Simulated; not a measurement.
Reactions of `NB[S][GeH3]`.

Computed with an electronic-structure code on PBE0-D4/def2-TZVP structures; ΔE is electronic, products minus reactants. CBS: MP2 limit from def2 TZ/QZ plus the TZ coupled-cluster correction, frozen cores. This one scheme is used for every species, atoms too. Functionals use def2-TZVPP. B3LYP here is the variant with VWN-RPA as its local correlation; programs differ in this. Open shells (•) are unrestricted, without spin–orbit coupling. Spin–orbit coupling would lower the free atoms: a little for B, S; clearly for Ge. For Br, Ge outer-core shells are correlated without core-valence functions, so the limit isn't a true one: a few kJ/mol of doubt a bond, and 10 to 20 or more in all where bonds break to atoms. Scalar relativity is left out up to krypton. Each species was taken in one conformer, which may not be the lowest.

```tsv
reaction	B3LYP-D4 (eV)	B2PLYP (eV)	ωB97M-V (eV)	CCSD(T)/CBS(def2) (eV)
`NB[S][GeH3]` → B• + Ge• + 6 H• + N• + S•	33.92	33.50	34.00	33.86
`NB[S][GeH3]` + HBr → `NBBr` + `[SH][GeH3]`	-0.15	-0.18	-0.16	-0.16
`NB[S][GeH3]` + CH₄ → `CB[S][GeH3]` + NH₃	1.24	1.24	1.22	1.18
`NB[S][GeH3]` + `NC(=O)S` → `O=C(S)[NH][GeH3]` + `NBS`	0.21	0.19	0.21	0.19
`NB[S][GeH3]` + H₂ → `B[S][GeH3]` + NH₃	1.02	0.98	1.02	0.99
`NB[S][GeH3]` + `O[SiH3]` → `NBO[SiH3]` + `[SH][GeH3]`	-0.59	-0.59	-0.57	-0.53
`NB[S][GeH3]` + `C1=CC1` → `NBC1C=C1` + `[SH][GeH3]`	0.62	0.62	0.62	0.62
`NB[S][GeH3]` + `CSS` → `CS[S][GeH3]` + `NBS`	-0.05	-0.02	-0.02	-0.03
`NB[S][GeH3]` + `C1[SiH2][SiH2]1` → `[GeH3][CH]1[SiH2][SiH2]1` + `NBS`	0.42	0.42	0.40	0.34
`NB[S][GeH3]` + `F[SiH]1CN1` → `F[SiH]1C[N]1[GeH3]` + `NBS`	0.20	0.19	0.23	0.20
```

Largest T1 diagnostic: 0.015, for `NC(=O)S`.

Wall-clock times of runs on species here (2 to 12 atoms): PBE0-D4/def2-TZVPP single point (22 runs), 0.05 to 4.1 s each; B97M-V/def2-TZVPP single point (19 runs), 0.15 to 14 s each; PBE0-D4/def2-TZVP relaxation (22 runs), 0.15 to 97 s each; PBE0-D4/def2-TZVP vibrational analysis (19 runs), 0.15 s to 3.6 min each. They ran on 2 to 4 threads of various AMD EPYC, Arm Neoverse and Intel Xeon processors (where recorded). Some hosts were shared, and the program was a development build.
